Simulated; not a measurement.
## Match the barriers

Saddle point of CH$_{5}$BF$_{2}$, closed shell (BHF₂ ([F][BH][F]) + CH₄ → CH₃BF₂ ([CH3][B]([F])[F]) + H₂; bonds formed: B1–C6, H2–H5; bonds broken: B1–H2, H5–C6), PBE0-D4/def2-TZVP structure:

```json
{"atom": "B1", "x (Å)": "-0.5117", "y (Å)": "-0.4720", "z (Å)": "-0.4921"}
{"atom": "H2", "x (Å)": "-0.2228", "y (Å)": "0.1682", "z (Å)": "-1.6353"}
{"atom": "F3", "x (Å)": "-0.0676", "y (Å)": "-1.7459", "z (Å)": "-0.6033"}
{"atom": "F4", "x (Å)": "-1.8186", "y (Å)": "-0.2563", "z (Å)": "-0.2126"}
{"atom": "H5", "x (Å)": "0.2642", "y (Å)": "0.5071", "z (Å)": "-0.7438"}
{"atom": "C6", "x (Å)": "0.4775", "y (Å)": "0.3814", "z (Å)": "0.6802"}
{"atom": "H7", "x (Å)": "0.2176", "y (Å)": "1.4166", "z (Å)": "0.9031"}
{"atom": "H8", "x (Å)": "0.1038", "y (Å)": "-0.2480", "z (Å)": "1.4924"}
{"atom": "H9", "x (Å)": "1.5575", "y (Å)": "0.2489", "z (Å)": "0.6113"}
```

Basis: def2-TZVPP, with def2-QZVPP for the basis limit; cores frozen in the correlated methods. Extrapolation: Hartree–Fock as exp(−7.88 √X), correlation as X^−2.97. Four methods, as single points on the PBE0-D4 structures, gave these electronic barriers from the start structure: 1.383, 1.974, 2.450, 3.092 eV.

Task: The methods were, in alphabetical order, BHLYP-D4, HF, r2SCAN-D4, SPW92. Which gave which? (Judge from chemistry; the calculation decides.)

Result: By the calculation: SPW92 1.383; r2SCAN-D4 1.974; BHLYP-D4 2.450; HF 3.092 eV. For comparison, CCSD(T) at an estimated basis limit (MP2 extrapolated from triple and quadruple zeta, plus CCSD(T) − MP2 in triple zeta) gives 2.299 eV.

No T1 diagnostic of these runs exceeds 0.013. The end structure is not quite a true minimum (one mode of 80i cm⁻¹).

Labels in which every atom is bracketed show which atoms are joined, not bond orders.

For scale, one of the runs: CCSD(T)/def2-TZVPP, 194 basis functions, launched by `dft run in.yaml --threads 4 --pin off --events-out ev --progress --plain --max-ram 9574MiB`. Time: 66 s of wall clock on 4 CPU threads of an Arm Neoverse N1; the host was shared. Peak host memory: 2.4 GiB.
